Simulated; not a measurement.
Relaxation of GaCp* (C10H15Ga) with RKS PBE-D4/def2-SVP.

```sh
$ dft run in.yaml --threads 4 --pin off --events-out ev --progress --plain --max-ram 6963MiB
```

```yaml
crystal:
  periodic: [false, false, false]
  atoms:
    - {symbol: Ga, position_ang: [-0.011270, -0.006620, -2.232760]}
    - {symbol: C, position_ang: [-2.040120, -1.759230, 0.115240]}
    - {symbol: C, position_ang: [-0.912750, -0.786340, -0.048560]}
    - {symbol: C, position_ang: [0.466730, -1.111560, -0.053230]}
    - {symbol: C, position_ang: [1.037890, -2.489160, 0.090360]}
    - {symbol: C, position_ang: [1.201840, 0.099710, -0.061070]}
    - {symbol: C, position_ang: [2.687540, 0.229470, 0.081630]}
    - {symbol: C, position_ang: [0.276410, 1.173730, -0.060290]}
    - {symbol: C, position_ang: [0.624080, 2.624160, 0.080800]}
    - {symbol: C, position_ang: [-1.030420, 0.626110, -0.051680]}
    - {symbol: C, position_ang: [-2.307020, 1.396100, 0.096520]}
    - {symbol: H, position_ang: [-2.237620, -1.939180, 1.173900]}
    - {symbol: H, position_ang: [-1.801580, -2.716350, -0.348060]}
    - {symbol: H, position_ang: [-2.955530, -1.377340, -0.335940]}
    - {symbol: H, position_ang: [2.041720, -2.542040, -0.329910]}
    - {symbol: H, position_ang: [0.414360, -3.225540, -0.417160]}
    - {symbol: H, position_ang: [1.098520, -2.770620, 1.143630]}
    - {symbol: H, position_ang: [3.051070, 1.128940, -0.415350]}
    - {symbol: H, position_ang: [2.965930, 0.293130, 1.135480]}
    - {symbol: H, position_ang: [3.199250, -0.630640, -0.349110]}
    - {symbol: H, position_ang: [1.567950, 2.849980, -0.415470]}
    - {symbol: H, position_ang: [0.726820, 2.892140, 1.134220]}
    - {symbol: H, position_ang: [-0.150570, 3.256490, -0.352070]}
    - {symbol: H, position_ang: [-2.216050, 2.391690, -0.336960]}
    - {symbol: H, position_ang: [-2.564340, 1.510880, 1.151370]}
    - {symbol: H, position_ang: [-3.132850, 0.882100, -0.395510]}
basis:
  gaussian: {orbitals: def2-SVP}
hamiltonian: {xc: pbe, dispersion: d4}
scf: {lower_state_search: "off"}
output: {orbitals: {seedname: orbitals}}
relax: {f_tol: 0.03, max_steps: 70}
```

Run time 17 s (4 threads of Arm Neoverse V2 on a shared host).

Positions (Å) and forces (eV/Å) at steps 1, 2, 4 of 4:

```xyz
26
step=1 energy=-62957.8929 eV
Ga   -0.011   -0.007   -2.233    0.003    0.002    0.477
C    -2.040   -1.759    0.115    0.504    0.434   -0.261
C    -0.913   -0.786   -0.049   -0.670   -0.575   -0.010
C     0.467   -1.112   -0.053    0.336   -0.825   -0.028
C     1.038   -2.489    0.090   -0.256    0.612   -0.236
C     1.202    0.100   -0.061    0.884    0.079   -0.019
C     2.688    0.229    0.082   -0.661   -0.057   -0.247
C     0.276    1.174   -0.060    0.209    0.865   -0.025
C     0.624    2.624    0.081   -0.155   -0.645   -0.245
C    -1.030    0.626   -0.052   -0.764    0.453   -0.020
C    -2.307    1.396    0.097    0.568   -0.342   -0.243
H    -2.238   -1.939    1.174   -0.174   -0.156    0.629
H    -1.802   -2.716   -0.348    0.036   -0.573   -0.227
H    -2.956   -1.377   -0.336   -0.565    0.124   -0.223
H     2.042   -2.542   -0.330    0.567   -0.132   -0.208
H     0.414   -3.226   -0.417   -0.274   -0.485   -0.243
H     1.099   -2.771    1.144    0.068   -0.234    0.620
H     3.051    1.129   -0.415    0.303    0.473   -0.242
H     2.966    0.293    1.135    0.239    0.044    0.623
H     3.199   -0.631   -0.349    0.379   -0.441   -0.214
H     1.568    2.850   -0.415    0.513    0.229   -0.241
H     0.727    2.892    1.134    0.078    0.231    0.625
H    -0.151    3.256   -0.352   -0.379    0.439   -0.215
H    -2.216    2.392   -0.337   -0.049    0.576   -0.214
H    -2.564    1.511    1.151   -0.216    0.108    0.624
H    -3.133    0.882   -0.396   -0.525   -0.204   -0.237
26
step=2 energy=-62958.0631 eV
Ga   -0.011   -0.006   -2.135    0.001    0.000    0.103
C    -2.058   -1.774    0.102    0.228    0.197   -0.031
C    -0.923   -0.795   -0.010   -0.250   -0.214   -0.003
C     0.472   -1.124   -0.015    0.120   -0.305   -0.010
C     1.047   -2.509    0.085   -0.113    0.273   -0.036
C     1.215    0.101   -0.023    0.328    0.035   -0.006
C     2.709    0.230    0.071   -0.297   -0.026   -0.030
C     0.279    1.186   -0.022    0.082    0.318   -0.007
C     0.628    2.646    0.072   -0.070   -0.289   -0.032
C    -1.041    0.633   -0.013   -0.284    0.163   -0.007
C    -2.325    1.408    0.090    0.254   -0.152   -0.036
H    -2.288   -1.982    1.164   -0.070   -0.061    0.153
H    -1.816   -2.738   -0.375    0.016   -0.160   -0.069
H    -2.979   -1.388   -0.364   -0.157    0.040   -0.068
H     2.058   -2.563   -0.350    0.160   -0.034   -0.063
H     0.417   -3.252   -0.431   -0.082   -0.136   -0.071
H     1.126   -2.824    1.143    0.032   -0.087    0.158
H     3.075    1.138   -0.439    0.081    0.137   -0.073
H     3.030    0.296    1.128    0.094    0.012    0.153
H     3.224   -0.637   -0.375    0.103   -0.127   -0.065
H     1.580    2.873   -0.436    0.147    0.060   -0.072
H     0.739    2.953    1.129    0.026    0.090    0.156
H    -0.153    3.283   -0.375   -0.110    0.121   -0.065
H    -2.234    2.411   -0.358   -0.010    0.162   -0.065
H    -2.614    1.545    1.149   -0.080    0.045    0.157
H    -3.158    0.889   -0.412   -0.148   -0.063   -0.070
26
step=4 energy=-62958.0792 eV
Ga   -0.010   -0.006   -2.096    0.000    0.000   -0.010
C    -2.062   -1.777    0.098    0.009    0.008   -0.003
C    -0.927   -0.799    0.013   -0.004   -0.003    0.004
C     0.474   -1.129    0.008    0.000   -0.007    0.005
C     1.050   -2.512    0.085   -0.004    0.012   -0.004
C     1.220    0.101    0.000    0.005    0.003    0.007
C     2.714    0.230    0.068   -0.012   -0.002   -0.003
C     0.281    1.192    0.001    0.003    0.005    0.007
C     0.628    2.650    0.071   -0.004   -0.012   -0.003
C    -1.046    0.635    0.010   -0.006    0.002    0.005
C    -2.329    1.411    0.089    0.011   -0.006   -0.004
H    -2.319   -2.007    1.155    0.000    0.000   -0.002
H    -1.815   -2.741   -0.391   -0.002    0.001    0.001
H    -2.982   -1.387   -0.380    0.000   -0.002    0.001
H     2.059   -2.566   -0.369   -0.001   -0.003   -0.001
H     0.413   -3.257   -0.432    0.002    0.000    0.003
H     1.151   -2.850    1.140    0.002    0.001   -0.002
H     3.076    1.141   -0.448    0.001   -0.001    0.002
H     3.066    0.293    1.122    0.000   -0.001   -0.002
H     3.226   -0.639   -0.392    0.001    0.002    0.000
H     1.584    2.874   -0.444   -0.001    0.002    0.002
H     0.742    2.988    1.125   -0.001    0.000   -0.002
H    -0.154    3.285   -0.390    0.002    0.001    0.000
H    -2.236    2.413   -0.375   -0.003   -0.001    0.000
H    -2.640    1.571    1.146    0.001    0.001   -0.002
H    -3.164    0.886   -0.416    0.000    0.002    0.002
```
